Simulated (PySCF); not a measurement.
[PySCF 2.14: structure optimised with GFN2-xTB; NMR shieldings at PBE0/pcSseg-1/GIAO; non-relativistic; isolated molecule; one computed conformer; equivalent nuclei averaged]

References, each an isolated molecule treated in the same way: 1H and 13C against TMS. Acid and N–H amide carbonyl carbons lie up to 10 ppm further downfield in solution (hydrogen bonding). Shifts are as computed. Against solution values, carbons near 30 ppm lie about +3 ppm off and those near 130 ppm about +5 ppm (rms about the fit 2.1 ppm; single classes can miss by 10 ppm). Of 1328 compounds with measured shifts, 309 miss one by over three times the rms of a fit or turn the order of signals round; such compounds aren't used in these exercises. Signals without a measured value on file couldn't be tested in this way; 1H shifts scatter by 0.2 ppm about their fit, and single ones miss by 0.5 ppm. OH and NH positions are gas-phase values without hydrogen bonding to other molecules.

Q: Order these molecules by the shift of their most shielded carbon, lowest δ first.
A. COCC1=COC(=O)C1
B. CCC(=O)NC
C. C=C[C@@H]1OC[C@@H]1C(=O)O
D. N#C[SiH2]N[SiH3]

A: B (10.4 ppm, methyl carbon), A (37.6 ppm, sp3 CH2 α to a carbonyl), C (43.9 ppm, sp3 CH α to a carbonyl), D (124.9 ppm, nitrile carbon).

Q: Order these molecules by the shift of their most deshielded carbon-bound hydrogen, lowest δ first.
A. CCC(=O)NC
B. C=C[C@@H]1OC[C@@H]1C(=O)O
C. COCC1=COC(=O)C1

A: A (3.14 ppm, hydrogen on a methyl carbon bonded to N), B (6.16 ppm, hydrogen on a terminal =CH2 carbon), C (6.82 ppm, hydrogen on an alkene carbon bearing oxygen).

Q: How many 13C and 1H signals does each give (equivalence by symmetry and fast rotation, but not about amide C–N or C=N bonds)? `N#C[SiH2]N[SiH3]`, `CCC(=O)NC`, `C=C[C@@H]1OC[C@@H]1C(=O)O`, `COCC1=COC(=O)C1`

A: N#C[SiH2]N[SiH3]: 1 C, 3 H; CCC(=O)NC: 4 C, 4 H; C=C[C@@H]1OC[C@@H]1C(=O)O: 6 C, 8 H; COCC1=COC(=O)C1: 6 C, 4 H.

Time and hardware: 4 timed runs behind this (PBE0/pcSseg-1 NMR shielding; inputs of 11 to 17 atoms) needed 11 to 93 s of wall time each, on one thread of Arm Neoverse N1 or Intel Xeon at 2.5 GHz (where recorded). Some hosts were shared, so the times are rough.
